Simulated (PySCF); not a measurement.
C2H3BCl2FN, singlet, geometry from GFN2-xTB. Base run: PBE/6-31G, polarisability in PySCF.

The PySCF input:
```python
from pyscf import gto, scf, dft
from pyscf.prop import polarizability

mol = gto.Mole()
mol.atom = '''
    B    -0.138411   -0.076408    0.770655
    F    -0.324953    0.632467    1.896964
    Cl    1.405290   -1.064854    0.764709
    Cl   -1.619906   -1.010970    0.229889
    C     0.528475    1.731764   -2.792085
    C     0.284878    1.276546   -1.476210
    N     0.087061    0.913498   -0.404323
    H    -0.354115    1.547841   -3.406339
    H     1.379334    1.187303   -3.204809
    H     0.750336    2.799348   -2.782921
'''
mol.basis = '6-31g'
mol.charge = 0
mol.spin = 0
mol.verbose = 3
mol.build()

mf = dft.RKS(mol)
mf.xc = 'pbe'
mf.kernel()
alpha = mf.Polarizability().polarizability()[2, 2]
print('alpha_zz =', alpha)
```

The base run was repeated with changes; each row names its change, and settings that it needs were set with it.

```tsv
change	alpha_zz (bohr³)	basis functions	core-seconds (rough)
base	61.48	77	20
functional = pbe0	57.06	77	20
finite field (a.u.) = 0.001; conv_tol = 1e-6	61.46	77	20
basis = 6-31+G*	77.92	140	60
finite field (a.u.) = 0.005; conv_tol = 1e-11	61.51	77	20
functional = lda,vwn	62.18	77	20
functional = camb3lyp	…	77	50
basis = STO-3G	…	…	10
finite field (a.u.) = 2e-4; conv_tol = 1e-6	58.36	77	20
finite field (a.u.) = 2e-4; conv_tol = 1e-11	61.48	77	30
finite field (a.u.) = 0.02; conv_tol = 1e-11	61.96	77	30
basis = 6-31G*	65.93	112	40
```

Problem. Fill in the missing entries.

Solution. 
- functional = camb3lyp, alpha_zz (bohr³): 54.91
- basis = STO-3G, alpha_zz (bohr³): 40.69
- basis = STO-3G, basis functions: 46

Finite-field rows take the second difference of the energy in a field along z; a small field with loose convergence shows SCF noise divided by the square of the field, and a large one adds hyperpolarisability.
